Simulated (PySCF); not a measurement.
B(Cl)(NHMe)(OMe) (C₂H₇BClNO), SMILES CNB(OC)Cl.

Coordinates come from a B3LYP-D3(BJ)/def2-SVP optimisation. Other conformers were not sampled.

Vertical ionisation energy (IE) and electron affinity (EA) in eV. Rows of orbital energies are one-electron estimates. Where ΔSCF, EOM or ADC give a negative EA the extra electron is unbound and the value depends on the basis.

```tsv
level	IE	EA
−ε(HOMO), −ε(LUMO), HF/def2-TZVP (PySCF)	10.83	-3.14
−ε(HOMO), −ε(LUMO), PBE/def2-TZVP (PySCF)	6.07	0.11
```
